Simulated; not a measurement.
Reactions of `CO[SiH2]Cl`.

Calculated with an electronic-structure code (gas phase, PBE0-D4/def2-TZVP geometries, no zero-point term in ΔE). CBS: MP2 limit from def2 TZ/QZ plus the TZ coupled-cluster correction, frozen cores. This one scheme is used for every species. def2 core potentials past Kr. For Ga, Ge, Se, Sn outer-core shells are correlated without core-valence functions, which leaves a few kJ/mol of doubt a bond. Scalar relativity is left out up to krypton. One conformer a species, not always the lowest.

```tsv
reaction	CCSD(T)/CBS(def2) (kJ/mol)
`CO[SiH2]Cl` + H₂Se → `CO[SiH2][SeH]` + HCl	?
`CO[SiH2]Cl` + `[CH3][AlH2]` → `CO[SiH2][AlH][CH3]` + HCl	119
`CO[SiH2]Cl` + H₂ → `CO[SiH3]` + HCl	?
`CO[SiH2]Cl` + `[SiH3][GeH2][GaH2]` → `CO[SiH]([SiH3])Cl` + `[GaH2][GeH3]`	31
`CO[SiH2]Cl` + `C=C[SiH](N)Cl` → `CO[SiH](Cl)Cl` + `C=C[SiH2]N`	?
`CO[SiH2]Cl` → HCl + `CO[SiH]`	290
`CO[SiH2]Cl` + `[OH][SnH3]` → `Cl[SiH2][O][SnH3]` + CH₃OH	-27
`CO[SiH2]Cl` + silanol → `CO[SiH2]O[SiH3]` + HCl	-20
`CO[SiH2]Cl` → `OC[SiH2]Cl`	117
`CO[SiH2]Cl` → `OC([SiH3])Cl`	261
```

(1) Fill in the missing values. (Estimate.)

Largest T1 diagnostic: 0.015, for `CO[SiH]`.

Results:

(1) The calculation gave: `CO[SiH2]Cl` + H₂Se → `CO[SiH2][SeH]` + HCl: +45.1 kJ/mol; `CO[SiH2]Cl` + H₂ → `CO[SiH3]` + HCl: +94.0 kJ/mol; `CO[SiH2]Cl` + `C=C[SiH](N)Cl` → `CO[SiH](Cl)Cl` + `C=C[SiH2]N`: +12.2 kJ/mol.

Wall-clock times of runs on species here: PBE0-D4/def2-TZVP vibrational analysis (20 runs), 0.15 s to 5.3 min each. They ran on 2 to 4 threads of various AMD EPYC and Arm Neoverse processors (where recorded), plus one NVIDIA H100 GPU for one of the runs. Some shared hosts and GPUs; development build.
